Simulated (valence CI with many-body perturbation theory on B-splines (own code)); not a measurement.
Fl100+: calculated level list

Method: relativistic CI+MBPT: four valence electrons over a frozen Dirac-Fock core [Ne], radial functions for each j: 11 s, 11 p, 10 d, 8 f, 5 g, 2 h, with the one-electron correlation potential Σ1, the two-electron term Σ2, the three-electron term Σ3, Breit, model QED; selected CI, second order for the rest, scaled by the run's own slope (own B-spline code, finite nucleus).

The last digits are not significant, and no measured levels were compared; by estimate large intervals hold to a few tenths of a per cent, small ones and those within an open d or f shell to about a per cent. Among the levels kept, up to 1000 cm⁻¹ of a level comes from second order outside the variational space, and about a tenth of that is noise between levels of different J, which matters for small intervals. The start configuration was taken from a lighter ion of the sequence.

Levels 91 to 135 of 195, with energies above the lowest level, (3s^2 3p1/2^2) J=0. "Leading %" is the weight of the configuration and term that name the level; weights of strongly mixed levels are sums over their largest components and can fall short. In the jj column 3d3/2^4 stands for four electrons in 3d with j = 3/2. Lifetimes count E1, E2, E3, M1 and M2 decay at the calculated energies, and are blank where another channel may lead or the interval is too uncertain; long ones can be off by a factor of two.

```tsv
No.	Configuration	Term	J	E (Ry)	Leading %	Lifetime	g	Second component	Leading jj
91	3p3 3d	1P°	1	615.81	17	50.7 fs	1.053	12 % 3p3 3d 3D°	3p1/2^2 3p3/2 3d5/2 (55 %)
92	3s 3p 3d2	3D°	1	616.00	41	58.7 fs	1.055	11 % 3s 3p 3d2 5P°	3s 3p1/2 3d3/2 3d5/2 (82 %)
93	3s 3p 3d2	3P°	0	616.38	50	139 fs		27 % 3s 3p 3d2 5D°	3s 3p1/2 3d3/2 3d5/2 (99 %)
94	3s 3p 3d2	5D°	3	618.01	13	4.16 fs	1.177	9 % 3s 3p 3d2 3G°	3s 3p1/2 3d3/2 3d5/2 (84 %)
95	3s 3p 3d2	3P°	2	618.10	23	5.02 fs	1.300	16 % 3s 3p 3d2 5D°	3s 3p1/2 3d3/2 3d5/2 (100 %)
96	3s 3p 3d2	3F°	4	618.89	43	3.23 fs	1.188	13 % 3s 3p 3d2 5D°	3s 3p1/2 3d3/2 3d5/2 (85 %)
97	3s 3p 3d2	3D°	2	620.46	22	3.05 fs	1.150	13 % 3s 3p 3d2 3F°	3s 3p1/2 3d3/2 3d5/2 (86 %)
98	3s 3p 3d2	3G°	3	620.48	22	3.39 fs	1.027	16 % 3s 3p 3d2 1F°	3s 3p1/2 3d3/2 3d5/2 (84 %)
99	3s 3p 3d2	1P°	1	622.05	14	2.75 fs	1.104	11 % 3s 3p 3d2 3P°	3s 3p1/2 3d3/2 3d5/2 (75 %)
100	3s2 3d2	3F	4	635.57	77	133 fs	1.163	22 % 3s2 3d2 1G	3s^2 3d5/2^2 (99 %)
101	3s2 3d2	1D	2	636.96	47	123 fs	1.171	45 % 3s2 3d2 3P	3s^2 3d5/2^2 (99 %)
102	3s2 3d2	1S	0	640.33	62	110 fs		37 % 3s2 3d2 3P	3s^2 3d5/2^2 (99 %)
103	3p2 3d2	3F	3	640.57	34	253 fs	1.049	19 % 3p2 3d2 5G	3p1/2^2 3d3/2 3d5/2 (99 %)
104	3p2 3d2	3P	2	641.98	23	242 fs	1.137	19 % 3p2 3d2 3F	3p1/2^2 3d3/2 3d5/2 (99 %)
105	3p2 3d2	1G	4	642.30	27	243 fs	1.020	21 % 3p2 3d2 3H	3p1/2^2 3d3/2 3d5/2 (99 %)
106	3p2 3d2	3P	1	642.87	39	232 fs	1.473	29 % 3p2 3d2 5D	3p1/2^2 3d3/2 3d5/2 (99 %)
107	3s 3p 3d2	5D°	4	656.24	36	128 fs	1.286	20 % 3s 3p 3d2 3F°	3s 3p1/2 3d5/2^2 (100 %)
108	3s 3p 3d2	3D°	2	658.26	25	123 fs	1.338	18 % 3s 3p 3d2 3P°	3s 3p1/2 3d5/2^2 (100 %)
109	3s 3p 3d2	3G°	5	658.44	42	149 fs	1.185	21 % 3s 3p 3d2 5G°	3s 3p1/2 3d5/2^2 (100 %)
110	3s 3p 3d2	3D°	3	660.33	31	129 fs	1.200	22 % 3s 3p 3d2 3F°	3s 3p1/2 3d5/2^2 (100 %)
111	3s 3p 3d2	3G°	4	660.75	29	127 fs	1.043	19 % 3s 3p 3d2 1G°	3s 3p1/2 3d5/2^2 (100 %)
112	3s 3p 3d2	3D°	3	660.93	37	92.1 fs	1.135	16 % 3s 3p 3d2 3F°	3s 3p1/2 3d5/2^2 (99 %)
113	3s 3p 3d2	3F°	2	661.61	28	101 fs	1.022	25 % 3s 3p 3d2 1D°	3s 3p1/2 3d5/2^2 (99 %)
114	3s 3p 3d2	3D°	1	661.74	30	98.8 fs	1.137	15 % 3s 3p 3d2 3P°	3s 3p1/2 3d5/2^2 (99 %)
115	3s 3p 3d2	3P°	0	661.98	75	108 fs		20 % 3s 3p 3d2 5D°	3s 3p1/2 3d5/2^2 (100 %)
116	3s 3p 3d2	3P°	1	664.27	47	94.0 fs	1.267	20 % 3s 3p 3d2 1P°	3s 3p1/2 3d5/2^2 (99 %)
117	3p2 3d2	3F	4	686.55	35	142 fs	1.163	13 % 3p2 3d2 5D	3p1/2^2 3d5/2^2 (99 %)
118	3p2 3d2	3P	2	687.96	23	127 fs	1.172	16 % 3p2 3d2 1D	3p1/2^2 3d5/2^2 (99 %)
119	3p2 3d2	3P	0	691.29	62	102 fs		20 % 3p2 3d2 1S	3p1/2^2 3d5/2^2 (99 %)
120	3s2 3p 4s	3P°	0	695.35	100	1.89 fs			3s^2 3p1/2 4s (100 %)
121	3s2 3p 4s	3P°	1	695.62	67	1.65 fs	1.292	33 % 3s2 3p 4s 1P°	3s^2 3p1/2 4s (100 %)
122	3s2 3p 4p	3D	1	705.46	74	4.95 fs	0.625	22 % 3s2 3p 4p 1P	3s^2 3p1/2 4p1/2 (100 %)
123	3s2 3p 4p	3P	0	708.32	67	5.03 fs		33 % 3s2 3p 4p 1S	3s^2 3p1/2 4p1/2 (100 %)
124	3s 3p2 4s	5P	1	719.84	38	1.90 fs	1.971	33 % 3s 3p2 4s 3S	3s 3p1/2^2 4s (100 %)
125	3s 3p2 4s	3P	0	722.14	67	1.92 fs		33 % 3s 3p2 4s 1S	3s 3p1/2^2 4s (100 %)
126	3s 3p2 4p	3P°	0	730.28	55	4.91 fs		38 % 3s 3p2 4p 5D°	3s 3p1/2^2 4p1/2 (100 %)
127	3s 3p2 4p	3P°	1	730.29	33	1.63 fs	1.305	19 % 3s 3p2 4p 5D°	3s 3p1/2^2 4p1/2 (100 %)
128	3s 3p3	3P°	2	758.60	50	5.52 fs	1.452	21 % 3s 3p3 5S°	3s 3p3/2^3 (100 %)
129	3s 3p3	1P°	1	763.17	34	2.33 fs	1.143	27 % 3s 3p3 3D°	3s 3p3/2^3 (99 %)
130	3p4	1D	2	783.57	24	5.17 fs	1.261	15 % 3s 3p2 3d 5P	3s 3p3/2^2 3d3/2 (63 %)
131	3p4	3P	1	784.65	44	4.67 fs	1.708	26 % 3s 3p2 3d 5P	3s 3p3/2^2 3d3/2 (56 %)
132	3s 3p2 3d	3F	3	786.00	25	4.94 fs	1.236	24 % 3s 3p2 3d 5D	3s 3p3/2^2 3d3/2 (99 %)
133	3p4	3P	1	786.21	36	2.45 fs	1.469	18 % 3s 3p2 3d 5P	3s 3p3/2^2 3d3/2 (63 %)
134	3s 3p2 3d	3F	4	786.54	43	5.01 fs	1.181	22 % 3s 3p2 3d 5F	3s 3p3/2^2 3d3/2 (100 %)
135	3p4	1D	2	786.82	23	3.15 fs	1.173	17 % 3s 3p2 3d 5D	3s 3p3/2^2 3d3/2 (64 %)
```

Where two levels of one J and parity lie close, their mixing, g and order are uncertain.

The run behind this needed 1.9 min on one thread of Arm Neoverse V2. The host was shared with other jobs.
